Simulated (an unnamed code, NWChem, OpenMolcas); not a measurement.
**C3H2F4 (2,3,3,3-tetrafluoropropene): methods side by side**

C3H2F4: 9 atoms, total charge 0, spin state singlet. SMILES: `C=C(F)C(F)(F)F`. The coordinates come from a PBE0-D4/def2-TZVP relaxation.

```xyz
9

C     0.1413   -0.9422    1.0736
C    -0.0347   -0.5257   -0.1617
F    -0.2258   -1.3531   -1.1860
C    -0.0505    0.9093   -0.6152
F    -1.2189    1.2168   -1.1842
F     0.1433    1.7397    0.4076
F     0.9056    1.1340   -1.5198
H     0.1361   -1.9994    1.3020
H     0.2922   -0.2257    1.8668
```

Each level gives the energy change with the C2–C4 bond stretched from 1.505 to 1.956 Å (eV). The values are calculated.

```tsv
level	kind	program	value (eV)	less CCSD(T)/def2-SVP	CPU time (all runs)
HF/def2-SVP (unrestricted)	Hartree–Fock	OpenMolcas	1.94	+0.40	–
SVWN5/def2-SVP (restricted)	LDA	unnamed code	1.54	0.00	10 s
BLYP/def2-SVP (restricted)	GGA	unnamed code	1.19	-0.35	16 s
PBE/def2-SVP (restricted)	GGA	unnamed code	1.29	-0.25	16 s
M06-L/def2-SVP (restricted)	meta-GGA	OpenMolcas	1.53	-0.01	–
PBE0/def2-SVP (restricted)	global hybrid	NWChem	1.57	+0.03	–
wB97M-V/def2-SVP (restricted)	range-separated hybrid	unnamed code	1.60	+0.06	3 min
CCSD(T)/def2-SVP (restricted)	coupled cluster or CI	unnamed code	1.54	0.00	3.4 min
```

CCSD(T)/def2-SVP (restricted) is the highest level here, not the true value. The first shape isn't each level's own minimum. The values span 1.19 to 1.94 eV. CPU times are rough (shared hosts, several kinds of processor).

Hardware used for the timed runs behind this: one thread of AMD EPYC 9R45 (Zen 5) or Arm Neoverse V2. The machines were shared with other jobs. The unnamed code was a development build.
